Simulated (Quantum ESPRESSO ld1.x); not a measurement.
U, configuration [Rn] 5f3 6d1 7s2. All-electron calculation, scalar-relativistic Kohn-Sham, LDA (Slater exchange, Perdew-Zunger correlation), spin-polarised, spherical densities, point nucleus; open shells are filled with parallel spins first. Program: ld1.x of Quantum ESPRESSO 7.5.

Unscreened Slater integrals over Kohn-Sham orbitals (hartree). They are taken over the spin-up orbitals.

F0(6d,6d): 0.28561
F2(6d,6d): 0.14544
F4(6d,6d): 0.094788
F0(6d,5f): 0.35823
F2(6d,5f): 0.11823
F4(6d,5f): 0.063909
G1(6d,5f): 0.081271
G3(6d,5f): 0.056786
G5(6d,5f): 0.041670
F0(6d,7s): 0.24783
G2(6d,7s): 0.099509
F0(6d,6p): 0.34859
F2(6d,6p): 0.15176
G1(6d,6p): 0.15597
G3(6d,6p): 0.097068
F0(5f,5f): 0.62042
F2(5f,5f): 0.30070
F4(5f,5f): 0.19350
F6(5f,5f): 0.14100
F0(5f,7s): 0.28495
G3(5f,7s): 0.021374
F0(5f,6p): 0.53708
F2(5f,6p): 0.24867
G2(5f,6p): 0.18237
G4(5f,6p): 0.13129
F0(7s,7s): 0.22682
F0(7s,6p): 0.27947
G1(7s,6p): 0.026765
F0(6p,6p): 0.49563
F2(6p,6p): 0.27014

Derived for the open shells (J is the average intra-shell exchange parameter used in DFT+U). 5f: F4/F2 = 0.643, F6/F2 = 0.469, J = (286 F2 + 195 F4 + 250 F6)/6435 = 0.02471 hartree. 6d: Racah B = F2/49 - 5 F4/441 = 0.001893 hartree, C = 35 F4/441 = 0.007523 hartree, C/B = 3.97, F4/F2 = 0.652, J = (F2 + F4)/14 = 0.01716 hartree.

Time and hardware: the calculation behind this needed 0.93 s of wall time on one thread (processor not recorded).
